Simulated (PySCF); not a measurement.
Isomers of C4H5Cl2FSi, one GFN2-xTB conformer each. Single-point energies are computed at PBE0/pcSseg-1 (PySCF, gas phase, no added dispersion term), electronic only.

Question: Rank them by PBE0/pcSseg-1 energy, lowest first (kcal/mol).
A. `C[SiH2]C#CC(F)(Cl)Cl`
B. `[CH3:1][C:2]#[C:3][C:4]([Cl:5])([Cl:6])[SiH2:7][F:8]` with C3–C4–Si7–F8 -56°
C. `[F:1][CH2:2][CH:3]=[C:4]=[CH:5][SiH:6]([Cl:7])[Cl:8]` with F1–C2–C3–C4 2°, C4–C5–Si6–Cl7 -15°
D. `[CH3:1][C:2]#[C:3][SiH2:4][C:5]([F:6])([Cl:7])[Cl:8]` with C3–Si4–C5–F6 180°
E. `[F:1][Si@H:2]([Cl:3])[C:4]1=[C:5]([Cl:6])[CH2:7][CH2:8]1` with F1–Si2–C4–C5 -173°

Answer: E (0.0), C (19.9), B (56.8), D (86.4), A (88.6).

As drawn, the lowest has a four-membered ring, an Si–F bond and a C=C bond outside aromatic rings, which the highest lacks; the highest has a C≡C bond, which the lowest lacks. Neighbours under 2.5 kcal/mol apart (CC#C[SiH2]C(F)(Cl)Cl and C[SiH2]C#CC(F)(Cl)Cl) can change places with a better method, another conformer or zero-point energy. GFN2-xTB itself gives, in the same order: 0.0, 31.6, 40.1, 85.8, 91.6. Both levels put the same isomer lowest; measured from each level's own lowest isomer, the values differ by up to 16.7 kcal/mol (CC#CC(Cl)(Cl)[SiH2]F: 40.1 against 56.8).

Question: Which frontier levels, dipoles and rotational constants go with these structures?

Answer: 
```json
{"SMILES": "F[Si@H](Cl)C1=C(Cl)CC1", "HOMO (eV, PBE0/pcSseg-1)": "-7.58", "LUMO (eV)": "-1.00", "dipole (D)": "2.30", "A, B, C (MHz)": "1657, 782.2, 598.5"}
{"SMILES": "FCC=C=C[SiH](Cl)Cl", "HOMO (eV, PBE0/pcSseg-1)": "-7.67", "LUMO (eV)": "-0.82", "dipole (D)": "2.30", "A, B, C (MHz)": "2229, 541.8, 486.3"}
{"SMILES": "CC#CC(Cl)(Cl)[SiH2]F", "HOMO (eV, PBE0/pcSseg-1)": "-7.87", "LUMO (eV)": "-0.85", "dipole (D)": "2.42", "A, B, C (MHz)": "1166, 888.9, 728.1"}
{"SMILES": "CC#C[SiH2]C(F)(Cl)Cl", "HOMO (eV, PBE0/pcSseg-1)": "-8.08", "LUMO (eV)": "-0.69", "dipole (D)": "3.47", "A, B, C (MHz)": "1647, 685.1, 680.7"}
{"SMILES": "C[SiH2]C#CC(F)(Cl)Cl", "HOMO (eV, PBE0/pcSseg-1)": "-8.50", "LUMO (eV)": "-1.23", "dipole (D)": "3.06", "A, B, C (MHz)": "1993, 509.7, 459.6"}
```

Time and hardware: 5 timed runs behind this (PBE0/pcSseg-1 NMR shielding; inputs of 13 atoms) took 26 s to 1.9 min of wall time each (median 47 s), on one thread of various Arm Neoverse and Intel Xeon processors. The hosts were shared with other jobs, which can slow a run.
